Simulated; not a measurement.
Program: an electronic-structure code.

Input:

```yaml
crystal:
  periodic: [false, false, false]
  atoms:
    - { symbol: B, position_ang: [-0.36536, 1.174994, -0.43657] }
    - { symbol: C, position_ang: [-0.123947, -0.342006, -0.323805] }
    - { symbol: C, position_ang: [0.513646, -0.934653, 0.702789] }
    - { symbol: F, position_ang: [-0.587021, -1.138065, -1.329106] }
    - { symbol: H, position_ang: [-0.945721, 1.64152, -1.380067] }
    - { symbol: H, position_ang: [0.043569, 1.878849, 0.448175] }
    - { symbol: H, position_ang: [0.662759, -2.017146, 0.743599] }
    - { symbol: H, position_ang: [0.894175, -0.320594, 1.519185] }
basis:
  gaussian: { orbitals: cc-pVDZ }
hamiltonian:
  xc: b3lyp
  dispersion: d4
neb:
  order_check: false
  images: 7
  f_tol: 0.05
  max_iterations: 8
  final_atoms:
    - { symbol: B, position_ang: [-0.40264397, 0.93042969, -0.24147003] }
    - { symbol: C, position_ang: [-0.04952009, -0.60891308, -0.18378834] }
    - { symbol: C, position_ang: [1.27843302, -0.85502149, 0.27357183] }
    - { symbol: F, position_ang: [-0.45104059, -1.32758932, -1.30577129] }
    - { symbol: H, position_ang: [-0.52466167, 1.46469114, -1.30890921] }
    - { symbol: H, position_ang: [-0.51328991, 1.52752265, 0.79371143] }
    - { symbol: H, position_ang: [-0.65753101, -0.93165188, 0.70871167] }
  initial_path: idpp
```

Run as:

```bash
$ dft run input.yaml --threads 1 --pin off --max-ram 2048MiB --backend cpu --events-out ev --progress --plain --runs-dir out
```

Does this input run?

The input was rejected before any iteration.

```
Error: invalid value for `neb.final_atoms`: lists 7 atoms but crystal.atoms has 8 — the final endpoint must contain the same atoms in the same order
```

Run time: the B3LYP-D4/cc-pVDZ path search behind this (8 atoms in its input) lasted 0.03 s of wall time on one thread of Arm Neoverse V1. The host was shared, and the program was a development build.
